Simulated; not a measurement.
The francium ion Fr12+ is in [Xe] 4f14 5d7. All-electron calculation, scalar-relativistic Kohn-Sham, PBE, spin-polarised, spherical densities, finite nucleus; Fermi nuclear charge, rms radius of each element as measured or else 0.836 A^(1/3) + 0.57 fm. Program: a radial shooting solver on a logarithmic mesh with Libxc functionals. Open shells are filled with parallel spins first. One electron is removed from 5p, 5s, 5d, 4f in turn, with full relaxation. Which removal costs least, and what does each cost?

Answer. 5d 247.39 eV; 5p 340.42 eV; 5s 422.51 eV; 4f 461.18 eV. The 5d electron leaves first.

Time and hardware: 5 timed runs behind this took 0.35 to 0.37 s of wall time each (median 0.37 s), on one thread (processor not recorded).
